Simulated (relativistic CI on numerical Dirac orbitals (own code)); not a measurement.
**Ds LVI: q coefficients and field-shift factors**

Computed by Dirac-Coulomb-Breit CI, separate exchange-only KLI orbitals for each configuration, derivatives by finite differences, unscaled Slater integrals, QED left out (own radial code, finite nucleus).

Configurations in the expansion (outside the closed core [Ar] 3d10 4p6 4d10): 4s²4f⁹, 4s4f¹⁰, 4f¹¹, 4f¹⁰5s, 4f⁹5s². Levels of other configurations are missing.

With x = (α/α₀)² − 1 an excitation energy changes as ω = ω₀ + qx; K = 2q/ω₀ is the relative enhancement. Terms are leading LS components, so labels can repeat. The field-shift factor is F = δν/δ⟨r²⟩ for the transition from the lowest level.

Lowest level 4s²4f⁹ ⁴I°15/2.

```csv
Level,ω₀ (cm⁻¹),q (cm⁻¹),F (GHz/fm²)
4s²4f⁹ ⁴F°9/2,44501,3616,3.31
4s²4f⁹ ⁴G°11/2,61929,9035,6.11
4s²4f⁹ ²P°3/2,79582,4392,5.51
4s²4f⁹ ²D°5/2,137861,15430,12.4
4s²4f⁹ ²F°7/2,163653,33340,18.8
4s²4f⁹ ⁶H°13/2,265134,275400,92.7
4s²4f⁹ ⁶H°15/2,273954,261400,89.8
4s²4f⁹ ⁶F°11/2,296331,279100,95.6
4s²4f⁹ ⁴F°7/2,303145,275900,94.8
4s²4f⁹ ⁶F°9/2,307437,279200,96.1
4s²4f⁹ ⁴K°17/2,310385,257900,91.8
4s²4f⁹ ⁴M°21/2,315428,253200,91.8
4s²4f⁹ ⁴L°19/2,319123,255300,92.2
4s²4f⁹ ⁴D°1/2,325959,276700,96.3
4s²4f⁹ ⁴D°5/2,333254,279300,97.6
4s²4f⁹ ⁴H°13/2,350005,266900,96.4
4s²4f⁹ ²I°11/2,356480,267600,96.7
4s²4f⁹ ²H°9/2,360220,270300,97.4
4s²4f⁹ ⁴G°5/2,370065,286200,102
4s²4f⁹ ²K°15/2,371015,261700,96.8
4s²4f⁹ ⁴P°3/2,374496,274700,99.1
4s²4f⁹ ²H°9/2,383010,267900,98.6
4s²4f⁹ ²F°7/2,384917,270900,99.1
```

At this charge energies of transitions that change n are usually good to better than 1 %, and those within a shell (Δn = 0) to a few per cent.

Question: Which transition from the lowest level has the largest |K|?

Answer: 4s²4f⁹ ⁶H°13/2 at 265134 cm⁻¹, K = 2.08.
